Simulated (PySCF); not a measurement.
**Identify the compound**

Molecular formula: C$_{6}$H$_{12}$OSi. Simulated spectra:

1H NMR (400 MHz, computed): δ 12.54 (s, 1H), 5.98 (br s, 1H), 5.44 (br s, 1H), 2.01 (s, 3H), 0.35 (s, 6H).

13C{1H} NMR (computed): δ 254.2 (CH), 153.0 (C), 133.1 (CH2), 25.5 (CH3), -5.3 (CH3, 2C).

How the numbers were obtained: geometry from GFN2-xTB, σ from GIAO-PBE0/pcSseg-1, in PySCF (averaged over atoms made equivalent by symmetry, fast rotation or ring inversion, single conformer, isolated molecule, non-relativistic).

Scale: 1H (σref 31.72) and 13C (σref 186.93) vs TMS (reference shieldings calculated alike).

Q: Which candidate is it?
A. C/C=C/C(=O)CC[SiH3]
B. CCC1=C[SiH2]CCO1
C. C=C(C)[Si](C)(C)C=O

A: C. 

- The formula gives 2 degrees of unsaturation (no ring in the answer).
- 5 carbon signals for 6 carbons: some carbons are equivalent by symmetry or fast rotation.
- Carbon types of the structure: 1 × C, 1 × CH, 1 × CH2, 3 × CH3, which accounts for all hydrogens.
- δC 254.2: carbonyl carbon.
- δC 153.0: fully substituted alkene carbon; the olefinic region.
- δC 133.1: terminal =CH2 carbon; an sp2 carbon of a C=C bond.
- δH 12.54: hydrogen on a carbonyl carbon.
- δH 0.35: hydrogen on a methyl carbon bonded to Si; an electropositive neighbour shields it, as in TMS itself.

The others: CCC1=C[SiH2]CCO1 would give 6 carbon signals, not 5; C/C=C/C(=O)CC[SiH3] would give 6 carbon signals, not 5.

Shifts are as computed. Against solution values, carbons near 30 ppm lie about +3 ppm off and those near 130 ppm about +5 ppm. Of 1309 compounds with measured shifts, 239 miss one by over three times the rms of a fit or turn the order of signals round; such compounds aren't used in these exercises. Multiplicities follow the n + 1 count of equivalent neighbours, as no J values were calculated; m marks all less simple cases, F and P coupling included.

Run times: 3 timed runs behind this (PBE0/pcSseg-1 NMR shielding; inputs of 20 atoms) took 30 to 70 s of wall time each, on one thread of various Arm Neoverse and Intel Xeon processors. The hosts were shared with other jobs.
